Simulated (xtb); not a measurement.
xtb was given this input:
```
$ xtb mol.xyz --gfn 0 --chrg -1 --etemp 1000 --json

# file mol.xyz
11

Cl     3.06833210    -0.78087770    -0.22114493
B      1.39523143    -0.24456683    -0.09728063
N      1.03244511     1.07272525    -0.03479517
B     -0.29520844     1.38750646     0.06020797
Cl    -0.89170251     3.04242700     0.14778879
N     -1.33483110     0.36323038     0.09690349
B     -0.94591461    -0.98281881     0.03187894
Cl    -2.17287253    -2.25764566     0.07322953
N      0.41139037    -1.32269852    -0.06578195
H     -2.30776230     0.62705470     0.16750697
H      0.71031960    -2.28682052    -0.11367042
```

Problem. Give the total energy (a free energy at this electronic temperature) at the level GFN0-xTB (xtb).

Solution. -28.6047 Eh

Problem. What is the computed partial charges in atom order (GFN0-xTB)?

Solution. Cl1 -0.25, B2 0.29, N3 -0.47, B4 0.29, Cl5 -0.25, N6 -0.59, B7 0.27, Cl8 -0.27, N9 -0.59, H10 0.28, H11 0.28

Problem. What HOMO-LUMO gap does GFN0-xTB give?

Solution. 5.88 eV
